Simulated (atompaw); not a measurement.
# Scattering properties, PAW (atompaw) potential for lutetium

lutetium (Lu), PAW, made with atompaw 4.2.0.5 (PBE, scalar-relativistic). Core [Kr] 4d10 5s2, reference 4f14 5p6 5d1 6s0 6p0 (charge +2). Waves: 6s (bound, empty): rc 2.85 bohr; 6s channel at 2.35 Ry: rc 2.85 bohr; 5p (bound): rc 1.75 bohr; 6p (bound, empty): rc 2.85 bohr; 5d (bound): rc 2.75 bohr; 5d channel at 1.55 Ry: rc 2.75 bohr; 4f (bound): rc 1.00 bohr; 4f channel at -1.25 Ry: rc 1.00 bohr. Local part: bessel scheme, radius 2.45 bohr. Core correction: smooth core density matched at 2.50 bohr. Augmentation charge: sinc compensation charge, radius 2.10 bohr; PAW radius 2.85 bohr; waves and projectors: custom polynom vanderbiltortho.

The phase is arctan(r·u′/u) with u = r·R(r), unwrapped; energies in Ry, scanned from -5 to 5 Ry. A pole is an energy at which the radial function vanishes at the test radius. The pseudo phase is shifted by a multiple of π to meet the all-electron one at the reference energy, and phase errors are pseudo minus all-electron; the curves can meet again beyond the range given. Levels narrower than the energy grid can be missing from the lists of poles. n/a: not evaluated, since a narrow level or a reset projector energy made the automatic matching unsafe.

```json
{"channel": "s", "radius (bohr)": "2.85", "reference energy (Ry)": "-1.21", "poles, all-electron": "0.94", "poles, pseudo": "0.39, 0.98", "unbroken range about the reference energy with phases within 0.05 rad": "below 0.4", "phase error 1 Ry above the reference energy (rad)": "-0.007"}
{"channel": "p", "radius (bohr)": "2.85", "reference energy (Ry)": "-0.84", "poles, all-electron": "-3.32, 2.39", "poles, pseudo": "-3.32, 2.28", "unbroken range about the reference energy with phases within 0.05 rad": "below 4.3", "phase error 1 Ry above the reference energy (rad)": "-0.006"}
{"channel": "d", "radius (bohr)": "2.85", "reference energy (Ry)": "-1.11", "poles, all-electron": "-0.51, 4.92", "poles, pseudo": "-0.51", "unbroken range about the reference energy with phases within 0.05 rad": "the whole range", "phase error 1 Ry above the reference energy (rad)": "+0.001"}
{"channel": "f", "radius (bohr)": "2.85", "reference energy (Ry)": "-1.79", "poles, all-electron": "2.50", "poles, pseudo": "2.65", "unbroken range about the reference energy with phases within 0.05 rad": "n/a", "phase error 1 Ry above the reference energy (rad)": "n/a"}
```

Phases in the p channel:

| E (Ry) | all-electron | pseudo |
| --- | --- | --- |
| -5.00 | 1.371 | 1.371 |
| -4.76 | 1.361 | 1.361 |
| -4.52 | 1.348 | 1.348 |
| -4.28 | 1.330 | 1.330 |
| -4.04 | 1.302 | 1.302 |
| -3.80 | 1.242 | 1.242 |
| -3.56 | 0.897 | 0.896 |
| -3.32 | -1.565 | -1.566 |
| -3.08 | -1.716 | -1.716 |
| -2.84 | -1.766 | -1.767 |
| -2.60 | -1.800 | -1.800 |
| -2.36 | -1.830 | -1.831 |
| -2.12 | -1.862 | -1.862 |
| -1.88 | -1.899 | -1.899 |
| -1.64 | -1.945 | -1.946 |
| -1.40 | -2.006 | -2.007 |
| -1.16 | -2.094 | -2.094 |
| -0.92 | -2.229 | -2.229 |
| -0.68 | -2.455 | -2.455 |
| -0.44 | -2.854 | -2.855 |
| -0.20 | -3.422 | -3.426 |
| 0.04 | -3.904 | -3.909 |
| 0.28 | -4.189 | -4.194 |
| 0.52 | -4.353 | -4.358 |
| 0.76 | -4.455 | -4.461 |
| 1.00 | -4.525 | -4.531 |
| 1.24 | -4.576 | -4.582 |
| 1.48 | -4.615 | -4.622 |
| 1.72 | -4.647 | -4.654 |
| 1.96 | -4.673 | -4.681 |
| 2.20 | -4.696 | -4.705 |
| 2.44 | -4.716 | -4.726 |
| 2.68 | -4.735 | -4.747 |
| 2.92 | -4.753 | -4.766 |
| 3.16 | -4.771 | -4.786 |
| 3.40 | -4.788 | -4.807 |
| 3.64 | -4.807 | -4.830 |
| 3.88 | -4.827 | -4.856 |
| 4.12 | -4.849 | -4.887 |
| 4.36 | -4.875 | -4.925 |
| 4.60 | -4.906 | -4.976 |
| 4.84 | -4.945 | -5.048 |

The atompaw run behind this took 16 s (wall time) on one thread (processor not recorded).
